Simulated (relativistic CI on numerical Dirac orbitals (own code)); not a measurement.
**Forbidden transitions in Fm88+**

Computed by Dirac-Coulomb-Breit CI, KLI orbitals optimised for each configuration, model QED, unscaled Slater integrals (own radial code, finite nucleus).

CI space (outside the closed core [Ne]): 3s², 3s3p, 3p², 3s3d, 3d², 3p3d, 3p4s, 3s4s, 3d4s, 3s4p, 3s4d, 3s4f, 3s5s, 3s5p, 4s², 3s5d. Levels of other configurations are missing.

```csv
λ vac (nm),Lower,Upper,Type,A (s⁻¹),gf,Branching (%)
0.56322,3s3p ³P°0 [2],3p3d ³F°2 [11],E2,3.45e+09,8.21e-05,3.3
0.56968,3s3p ³P°1 [3],3p3d ³F°2 [11],E2,4.85e+09,1.18e-04,4.7
0.75587,3s3p ³P°0 [2],3s3p ³P°2 [5],E2,1.01e+09,4.32e-05,4.8
0.76753,3s3p ³P°1 [3],3s3p ³P°2 [5],E2,1.46e+09,6.47e-05,7.0
0.76753,3s3p ³P°1 [3],3s3p ³P°2 [5],M1,1.83e+10,8.07e-04,87.8
```

Terms are leading LS components. Brackets give the number of a level in order of energy, since labels repeat. The list gives strong lines, with weight on those to low levels. Levels whose partners in the same complex of configurations lie outside the list can be far off, and so can their lines. Rates are taken at the computed energies, electric ones in the length gauge.

At this charge energies of transitions that change n are usually good to better than 1 %, and those within a shell (Δn = 0) to a few per cent.

(1) From the table, what is the radiative lifetime of 3s3p ³P°2?

Results:

(1) The listed rates from this level add up to about 2.08e+10 s⁻¹, 100 % of its decay; with all channels τ = 4.80e-11 s.

LS names give the leading component of a level, which can be under half, so a name can repeat, a term be missing and a line seem to break the LS rules.

Cost: the calculation behind this took 0.47 s on one thread (processor not recorded).
